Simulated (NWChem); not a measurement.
```json
[
 {"": "A", "SMILES": "OB(F)F", "formula": "BHOF2", "geometry optimised at": "PBE0/def2-SVP"},
 {"": "B", "SMILES": "[SeH][Si](Cl)(Cl)O", "formula": "SiH2SeOCl2", "geometry optimised at": "B3LYP/6-31G* (spherical d)"},
 {"": "C", "SMILES": "O[SiH](O)[AsH2]", "formula": "SiAsH5O2", "geometry optimised at": "PBE-D3(BJ)/def2-SVP"},
 {"": "D", "SMILES": "[Si](Cl)(O)(F)N", "formula": "SiNH3OClF", "geometry optimised at": "PBE0/def2-SVP"}
]
```

Problem. Rank by vertical ionisation energy (ΔSCF), lowest first, as NWChem gives it at Hartree-Fock/6-31G*. Flexible species stand in one conformer each, which need not be the lowest.

Solution. C (8.82 eV), B (9.11 eV), D (9.75 eV), A (12.51 eV)
